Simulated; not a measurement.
Values are calculated unless marked as measured or tabulated.
Species: the tellurium ion Te4+. Configuration: [Kr] 4d9 5s2 5p1 (not the ground configuration). Level of theory: non-relativistic Kohn-Sham, XLYP, spin-polarised, spherical densities, point nucleus; open shells are filled with parallel spins first (spin-orbit coupling, left out, can overturn this in heavy ions); relativity is left out, which matters for an element this heavy (a radial shooting solver on a logarithmic mesh with Libxc functionals).

Local quantities along the radius. ELF = 1/(1 + alpha^2) is the electron localisation function; alpha = (tau - tau_W)/tau_unif compares the Pauli kinetic energy density with that of the uniform gas (summed over spins).

| r (bohr) | ELF | alpha |
|---|---|---|
| 0.002652 | 0.999 | 0.02480 |
| 0.003536 | 0.999 | 0.02808 |
| 0.004717 | 0.999 | 0.03316 |
| 0.006291 | 0.998 | 0.04142 |
| 0.008391 | 0.997 | 0.05573 |
| 0.01128 | 0.993 | 0.08378 |
| 0.01505 | 0.980 | 0.1414 |
| 0.02007 | 0.929 | 0.2756 |
| 0.02677 | 0.734 | 0.6018 |
| 0.0357 | 0.407 | 1.207 |
| 0.04761 | 0.327 | 1.436 |
| 0.06351 | 0.546 | 0.9116 |
| 0.0847 | 0.737 | 0.5974 |
| 0.113 | 0.652 | 0.7311 |
| 0.1507 | 0.357 | 1.342 |
| 0.201 | 0.454 | 1.098 |
| 0.268 | 0.739 | 0.5947 |
| 0.3575 | 0.664 | 0.7115 |
| 0.4768 | 0.197 | 2.022 |
| 0.636 | 0.538 | 0.9272 |
| 0.8482 | 0.771 | 0.5454 |
| 1.14 | 0.519 | 0.9617 |
| 1.521 | 0.249 | 1.736 |
| 2.029 | 0.493 | 1.013 |
| 2.706 | 0.649 | 0.7355 |
| 3.609 | 0.216 | 1.903 |
| 4.813 | 0.005 | 13.79 |

On this mesh the ELF has minima near r = 0.041, 0.17, 0.48, 1.5 bohr, which separate the shells, and maxima near 0.085 (0.74), 0.31 (0.76), 0.85 (0.77), 2.7 (0.65).

Self-consistent cycle (total energy in hartree, residual of the potential): 1: -6601.644925, 1e+01; 2: -6607.641166, 5e+00; 3: -6609.859848, 5e-01; 4: -6609.865361, 3e-01; 5: -6609.876345, 1e-02; 6: -6609.876393, 4e-03; 7: -6609.876395, 1e-04; 8: -6609.876395, 1e-04; 9: -6609.876395, 4e-05; 10: -6609.876395, 2e-05; 11: -6609.876395, 4e-06; 12: -6609.876395, 2e-07; 13: -6609.876395, 6e-09.

Cost: the run behind this took 0.31 s (wall time) on one thread (processor not recorded).
